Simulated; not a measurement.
Ionisation ladder of indium, from In11+ to In13+. Each ion is in the ground configuration listed by NIST, and IE = E(next ion) - E(this ion). Method: scalar-relativistic Kohn-Sham, BLYP, spin-polarised, spherical densities, point nucleus; open shells are filled with parallel spins first (spin-orbit coupling, left out, can overturn this in heavy ions); computed with a radial shooting solver on a logarithmic mesh with Libxc functionals.

species  configuration  E (hartree)  IE, Delta-SCF (eV)  -e(HOMO) (eV)   HOMO  <r> HOMO (bohr)  IE, NIST (eV)    kind  error (eV)
In11+         [Kr] 4d2  -5843.48340              225.83         214.04  4d up            0.922            226  theory        -0.2
In12+         [Kr] 4d1  -5835.18447              249.83         237.79  4d up            0.904            249  theory        +0.8
In13+             [Kr]  -5826.00348              344.68         331.68     4p            0.823            341  theory        +3.7

Reference values: NIST Atomic Spectra Database (exp. = measured, semi-emp. = semi-empirical, theory = theoretical value adopted there). The ionisation energy per charge of the ion left behind rises most, in proportion, at In13+ ([Kr]), from 19.217 to 24.620 eV. Open shells are spherical and high-spin; term and fine-structure splittings are not resolved. Spin-orbit splitting is averaged out at the scalar-relativistic level.

Timing: 4 timed runs behind this took 0.23 to 5.3 s of wall time each, on one thread (processor not recorded).
